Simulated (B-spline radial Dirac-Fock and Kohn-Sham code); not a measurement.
Dipole and non-dipole photoemission parameters of Am⁷⁺ 6p3/2

System: americium as Am⁷⁺, configuration 1s2 2s2 2p6 3s2 3p6 3d10 4s2 4p6 4d10 4f14 5s2 5p6 5d10 5f3 6s2 6p5; threshold 108.6 eV (orbital energy of the model). Model: Dirac-Hartree-Slater photoionisation with a Latter tail; cross sections with all multipoles, angular parameters from the dipole term and its interference with E2. Program: a radial B-spline solver.

Input file task.json (cfg lists n, l and occupation; rrms is the nuclear radius in fm):

```json
{"items": [{
  "Z": 95,
  "q": 7,
  "cfg": [[1, 0, 2], [2, 0, 2], [2, 1, 6], [3, 0, 2], [3, 1, 6], [3, 2, 10], [4, 0, 2], [4, 1, 6], [4, 2, 10], [4, 3, 14], [5, 0, 2], [5, 1, 6], [5, 2, 10], [5, 3, 3], [6, 0, 2], [6, 1, 5]],
  "A": 243,
  "rrms": 5.9048,
  "do": "xps",
  "hv": [59.9, 63.7, 80, 85.2, 111.0, 117.0, 131.0, 139.0, 150, 161.0, 200, 305.0, 382.0, 718.0, 941.0, 1290.0, 1680.0, 2000, 2380.0, 4000, 4370.0, 5070.0, 6060.0, 7390.0, 8380.0, 9251.7, 9280.0, 10500.0, 12000, 15000]
}]}
```

Launch: `python xray2_run.py task.json out`

```
hν (eV)  σ (kb)       β       γ       δ
    117     260  -0.043   0.225  -0.020
    131     216  -0.148   0.154  -0.010
    139     197  -0.264   0.132  -0.006
    150     171  -0.339   0.065   0.003
    161     153  -0.385   0.025   0.011
    200     111  -0.339  -0.065   0.032
    305    59.4   0.012  -0.034   0.048
    382    44.6   0.228   0.033   0.046
    718    20.0   0.840   0.275   0.027
    941    13.3   1.036   0.330   0.014
   1290    8.31   1.232   0.331   0.002
   1680    5.48   1.368   0.280  -0.004
   2000    4.13   1.444   0.225  -0.007
   2380    3.08   1.512   0.160  -0.007
   4000    1.21   1.664  -0.022   0.000
   4370    1.03   1.683  -0.039   0.002
   5070       ?       ?       ?       ?
   6060   0.543   1.740  -0.034   0.011
   7390   0.362   1.763   0.036   0.017
   8380   0.277   1.774   0.112   0.021
 9251.7   0.224   1.780   0.189   0.024
   9280   0.223   1.780   0.191   0.024
  10500   0.169   1.784   0.310   0.028
  12000   0.125   1.786   0.464   0.032
  15000  0.0746   1.780   0.785   0.038
```

Task: Give the values at 5070 eV.

Result: σ = 0.772 kb, β = 1.712, γ = -0.052, δ = 0.006.

Values without a named source are computed, but for edge energies of neutral atoms, which are taken from tables.
